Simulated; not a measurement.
The numbers below are computed, except where a source is named.
The berkelium anion Bk- inside a hard spherical wall (all orbitals vanish at R), configuration held at [Rn] 5f10 7s2 and not refilled when levels cross. Code: a radial shooting solver on a logarithmic mesh with Libxc functionals. Model: scalar-relativistic Kohn-Sham, LDA (Slater exchange, VWN5 correlation), spin-polarised, spherical densities, point nucleus; open shells are filled with parallel spins first (spin-orbit coupling, left out, can overturn this in heavy ions). Eigenvalues in eV for spin up, with the zero of energy where the potential of the charges vanishes at infinity; a dash marks a level that is unbound or too diffuse for the functional's potential to be trusted. A positive occupied level is held by the wall or, in an anion where self-interaction has pushed it up, behind a barrier. The pressure on the wall is -dE/dV.

R (bohr),E (hartree),kinetic (hartree),e(6s),e(6p),e(7s),e(5f),"e(7p, empty)","e(6d, empty)",pressure (GPa)
20,-32061.9299,38714.531,-51.104,-20.301,-0.979,-0.082,-,-,0.0207
15,-32061.9092,38714.461,-49.568,-18.881,-0.102,1.470,-,-,0.0486
12,-32061.8943,38714.403,-48.097,-17.527,0.620,2.945,-,-,0.0950
10,-32061.8788,38714.412,-46.944,-16.449,1.245,4.088,3.740,4.483,0.261
8,-32061.8387,38714.541,-45.439,-15.019,2.368,5.573,5.627,5.938,1.26
7,-32061.7893,38714.715,-44.310,-13.950,3.460,6.691,7.481,7.151,3.30
3.5,-32059.5835,38723.375,-29.730,-0.382,31.326,22.173,49.565,26.363,584
2.5,-32050.8630,38756.340,-4.665,27.964,104.47,50.689,142.51,67.184,7560
2,-32031.8279,38822.592,34.121,77.111,225.90,89.753,285.43,134.88,38700
1.5,-31957.7549,39066.733,165.38,243.27,580.49,191.56,683.33,341.50,305000

Cost: 10 timed runs behind this took 0.33 to 3.7 s of wall time each (median 0.43 s), on one thread (processor not recorded).
